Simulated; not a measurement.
Species: U88+. Configuration: [He] 2s2. Method: Dirac Kohn-Sham, PBE, spin-unpolarised, spherical densities, point nucleus; computed with a radial shooting solver on a logarithmic mesh with Libxc functionals.

Normalised radial functions P(r) = r R(r) (large component), r in bohr:

r           1s1/2    2s1/2
0.000547   1.9057   0.8096
0.0006575  2.1619   0.9164
0.0007903  2.4475   1.0346
0.0009576  2.7785   1.1704
0.001151   3.1282   1.3120
0.001384   3.5093   1.4641
0.001663   3.9198   1.6244
0.001999   4.3559   1.7898
0.002422   4.8306   1.9621
0.002911   5.2932   2.1192
0.0035     5.7479   2.2578
0.004207   6.1742   2.3640
0.005056   6.5461   2.4199
0.006127   6.8425   2.4010
0.007364   7.0022   2.2828
0.008852   7.0040   2.0394
0.01064    6.8163   1.6453
0.01289    6.3966   1.0537
0.0155     5.7788   0.3099
0.01863    4.9764  -0.5866
0.02239    4.0456  -1.5828
0.02691    3.0690  -2.5876
0.03261    2.1048  -3.5095
0.0392     1.3235  -4.1245
0.04712    0.7374  -4.3508
0.05664    0.3552  -4.1286
0.06808    0.1437  -3.5007
0.08249    0.0446  -2.5774
0.09915    0.0112  -1.6577
0.1192     0.0021  -0.8997
0.1433     0.0003  -0.3995
0.1722     0.0000  -0.1397

1s1/2: eigenvalue -128360 eV, 0 radial nodes, <r> = 0.0136 bohr, 90 % of the charge inside 0.0252 bohr. 2s1/2: eigenvalue -32335 eV, 1 radial node at r = 0.0166 bohr, <r> = 0.0544 bohr, 90 % of the charge inside 0.0858 bohr.

Cost: the calculation behind this took 0.02 s of wall time on one thread (processor not recorded).
